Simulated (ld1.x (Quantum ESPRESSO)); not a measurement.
# Fr (Z = 87): ultrasoft pseudisation with PBE, fully relativistic reference atom.

Fr, ultrasoft, made with ld1.x (Quantum ESPRESSO) 7.5 (PBE, fully relativistic). Core [Xe] 4f14 5d10, reference 6s2 6p6 6d0.5 7s0.5 7p0. Waves: 6s (bound): rcut 2.50, rcutus 2.70 bohr; 7s (bound): rcut 2.50, rcutus 2.70 bohr; 6p (bound): rcut 2.95, rcutus 3.25 bohr; 7p (bound, empty): rcut 2.95, rcutus 3.25 bohr; 6d (bound): rcut 4.05, rcutus 4.70 bohr; 6d channel at 1.05 Ry: rcut 4.05, rcutus 4.70 bohr; 5f channel at -0.05 Ry: rcut 3.85, rcutus 5.25 bohr; 5f channel at 1.15 Ry: rcut 3.85, rcutus 5.25 bohr. Local part: all-electron potential smoothed inside 2.05 bohr (lloc = -1). Core correction: none. Augmentation charge: PSQ, inside the norm-conserving radii.

Open shells are filled in proportion to 2j + 1 (rel_dist='average').

Q: Does the generator finish with these settings?

A: Yes, a potential is produced and its reference levels are reproduced.

Q: Is the overlap operator S = 1 + Σ q|β⟩⟨β| positive definite (Bessel basis up to 400 Ry)?

A: No: its lowest eigenvalue is -1.171, in the s channel, so the generalised eigenproblem breaks down once the basis is large enough.

Test run stopped at test 2 of 7 (negative rho), 1 before it not solved. Not counted: 6s2 6p6 6d0 7s1 7p0 (pseudo-atom not self-consistent, printed error -17 meV).

The ghost test of this file was not conclusive. Its overlap operator is not positive definite in a basis up to 400 Ry (lowest eigenvalue s -1.17, p1/2 -0.19), so the file is unfit for use: the generalised eigenproblem breaks down once the basis is large enough, and its test numbers describe a broken file.

Cost: the run behind this needed 3.4 s (wall time) on one thread (processor not recorded).
